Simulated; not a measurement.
Reaction (formal exchange of groups at the Si–C bond): `C=C[Si](O)(O)F` + `C=C[SiH3]` → `C=C[SiH2][Si](O)(O)F` + ethylene

Program: an electronic-structure code. Geometries: PBE0-D4/def2-TZVP. ΔE: electronic, gas phase. CBS: MP2 limit from def2 TZ/QZ plus the TZ coupled-cluster correction, frozen cores. This one scheme is used for every species. DFT in def2-TZVPP. B3LYP here is the variant with VWN-RPA as its local correlation; programs differ in this. One conformer a species, not always the lowest.

Question: Is it downhill or uphill in electronic energy at CCSD(T)/CBS, and by how much? (An estimate is asked.)

Answer: the program gave: Uphill: ΔE = +20.2 kJ/mol.

Question: What do these levels give: PBE-D4, B3LYP-D4, PBE0, MP2/def2-TZVPP, HF/def2-QZVPP, SCS-MP2/def2-QZVPP? (Estimate.)

Answer: Computed: PBE-D4 5.7, B3LYP-D4 15.8, PBE0 14.3, MP2/def2-TZVPP 26.7, HF/def2-QZVPP 34.3, SCS-MP2/def2-QZVPP 26.9 kJ/mol.

Largest T1 diagnostic among the species: 0.013.

The D4 term adds −4.3 kJ/mol with B3LYP and −2.9 kJ/mol with PBE0; it sums over pairs of atoms, weighted by their polarisabilities, and B3LYP, whose exchange is more repulsive, gets the larger term. In def2-TZVPP, CCSD(T) changes the Hartree–Fock value by −11.9 kJ/mol (the triples alone add −1.8 kJ/mol) and MP2 changes it by −7.2 kJ/mol. From PBE to PBE0 (25 % exact exchange), in def2-TZVPP and without D4, ΔE moves by +5.8 kJ/mol.

Wall times of runs on species here (6 to 14 atoms): PBE-D4/def2-TZVPP single point (4 runs), 0.65 to 6.5 s each on 2 to 4 threads, plus one NVIDIA H100 GPU for one of the runs; PBE0-D4/def2-TZVP vibrational analysis (3 runs), 12 s to 3 min each on 2 to 4 threads. They ran on AMD EPYC 7R13 or Arm Neoverse V1 (where recorded). Some hosts and some GPUs were shared, and the program was a development build.
